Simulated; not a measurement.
Relaxation of Cl$_{3}$FH$_{4}$OW (10 atoms, charge 0, multiplicity 1), to a largest force component of 0.03 eV/Å in at most 50 steps.

Level of theory: RKS PBE0/def2-SVP.

```xyz
10
Properties=species:S:1:pos:R:3
W -0.133 -0.210 -0.109
H 0.135 -0.130 1.562
Cl 1.741 -0.696 -1.282
H 0.291 1.136 0.730
O -1.961 -0.195 -0.045
H -2.631 0.142 -0.660
Cl -0.149 -2.443 0.742
Cl -0.413 1.616 -1.607
F 2.043 -0.803 1.954
H 1.400 -1.469 1.896
```

Q: Where does it end, and by what steps?

A: The run ended unconverged. After 49 steps the energy has fallen by 0.506 eV; H6 moved furthest, 2.73 Å.

| step | energy less start (eV) | largest force component (eV/Å) | accepted |
| --- | --- | --- | --- |
| 0 | 0.0000 | 0.773 | yes |
| 2 | -0.1120 | 0.163 | yes |
| 4 | -0.1215 | 0.437 | yes |
| 6 | -0.1374 | 0.134 | yes |
| 8 | -0.1491 | 0.090 | yes |
| 10 | -0.1533 | 0.157 | yes |
| 12 | -0.1568 | 0.216 | yes |
| 14 | -0.1589 | 0.153 | yes |
| 16 | -0.1608 | 0.222 | yes |
| 18 | -0.1624 | 0.222 | yes |
| 20 | -0.1655 | 0.247 | yes |
| 22 | -0.1673 | 0.213 | yes |
| 24 | -0.1697 | 0.453 | yes |
| 26 | -0.1833 | 0.097 | yes |
| 28 | -0.1876 | 0.477 | yes |
| 30 | -0.1986 | 0.065 | yes |
| 32 | -0.2099 | 0.182 | yes |
| 34 | -0.2034 | 0.933 | no |
| 36 | -0.2227 | 0.175 | yes |
| 38 | -0.2282 | 0.223 | yes |
| 40 | -0.2311 | 0.328 | no |
| 42 | -0.2363 | 0.209 | yes |
| 44 | -0.2511 | 0.798 | yes |
| 46 | -0.3591 | 0.891 | yes |
| 48 | -0.4947 | 0.449 | yes |
| 49 | -0.5058 | 0.334 | yes |

```xyz
10
Properties=species:S:1:pos:R:3
W 0.095 -0.047 -0.592
H 1.088 0.410 0.671
Cl 2.015 0.023 -1.832
H 0.377 1.543 -0.194
O -1.234 -0.173 0.642
H -1.212 -0.506 1.581
Cl 0.704 -2.257 0.192
Cl -1.092 1.108 -2.201
F -0.479 -1.325 2.758
H 0.061 -1.826 2.156
```

The run took 3 min on 4 threads of Arm Neoverse V2, on a shared host, peak memory 0.38 GiB.
